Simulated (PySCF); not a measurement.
Isomers of CH6N2Si. Gas-phase values, no solvent. One relaxed conformer stands for each flexible species; it need not be the lowest. Strings in code marks are SMILES.

The HOMO from two functionals at the same geometries (PBE0-D4/def2-TZVP), both in PySCF: PBE-D3(BJ)/def2-TZVP and PBE0-D4/def2-TZVP. 

```
species         PBE-D3(BJ)/def2-TZVP (eV)
--------------  -------------------------
`N/C=[SiH]\N`                       -4.08
`N([SiH2]N)=C`                      -5.56
`C1N[SiH2]N1`                       -5.16
```

Task: What does PBE0-D4/def2-TZVP give for each?

Result: 
- `N/C=[SiH]\N`: -4.94
- `N([SiH2]N)=C`: -6.95
- `C1N[SiH2]N1`: -6.49
Over these rows, drawn at random from the members with no instability flagged (it was tested for open shells, ions and some series alone), PBE minus PBE0-D4: mean +1.19 eV, from +0.86 eV to +1.40 eV.
